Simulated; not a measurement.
Reaction (formal exchange of groups at the Se–C bond): `C[Se]CF` + `C[Se][SiH]([Se]C)[Se]C` → `C[Se][Si]([Se]C)([Se]C)[Se]C` + fluoromethane

Isolated molecules relaxed with PBE0-D4/def2-TZVP; ΔE leaves out vibrations. CCSD(T)/CBS is the MP2 limit (def2-TZVPP, def2-QZVPP) plus CCSD(T) − MP2 in def2-TZVPP, frozen cores. This one scheme is used for every species. Functionals use def2-TZVPP. B3LYP here is the variant with VWN-RPA as its local correlation; programs differ in this. For Se outer-core shells are correlated without core-valence functions, which leaves a few kJ/mol of doubt a bond. Scalar relativity is left out up to krypton. Each species was taken in one conformer, which may not be the lowest.

```tsv
level	ΔE (kJ/mol)	difference from CCSD(T)/CBS
LDA (SPW92)	-113.3	13.1
revPBE-D4	-124.0	2.4
B97M-V	-118.0	8.4
r2SCANh-D4	-120.3	6.1
r2SCAN0-D4	-122.8	3.6
BHLYP-D4	-130.4	-4.0
r2SCAN	-113.1	13.3
B3LYP	-97.5	28.9
r2SCAN0	-116.4	10.0
HF/def2-SVP	-105.8	20.6
CCSD/def2-SVP	-119.9	6.5
CCSD(T)/def2-SVP	-122.9	3.5
CCSD/def2-TZVPP	-117.0	9.4
CCSD(T)/def2-TZVPP	-121.7	4.7
MP2/CBS(def2)	-142.1	-15.7
CCSD/CBS(def2)	-121.7	4.7
CCSD(T)/CBS	-126.4	0
```

Largest T1 diagnostic among the species: 0.010.

From PBE to PBE0 (25 % exact exchange), in def2-TZVPP and without D4, ΔE moves by −5.7 kJ/mol. In def2-TZVPP, CCSD(T) changes the Hartree–Fock value by −22.5 kJ/mol (the triples alone add −4.7 kJ/mol) and MP2 changes it by −38.3 kJ/mol. The D4 term adds −26.8 kJ/mol with B3LYP and −15.7 kJ/mol with PBE0; it sums over pairs of atoms, weighted by their polarisabilities, and B3LYP, whose exchange is more repulsive, gets the larger term.

CCSD(T)/CBS has its own doubt, a few kJ/mol and more with outer-core shells, so smaller differences from it don't rank the levels.

Wall times of runs on species here (5 to 21 atoms): revPBE-D4/def2-TZVPP single point (4 runs), 0.55 to 3 s each on 2 to 11 threads, plus one NVIDIA H100 GPU for 2 of the runs; CCSD(T)/def2-TZVPP single point (4 runs), 1.5 s to 2.2 min each on 2 to 11 threads, plus one NVIDIA H100 GPU for 2 of the runs. They ran on AMD EPYC 7R13 or Arm Neoverse V1 (where recorded). Some hosts and some GPUs were shared with other jobs. The program was a development build.
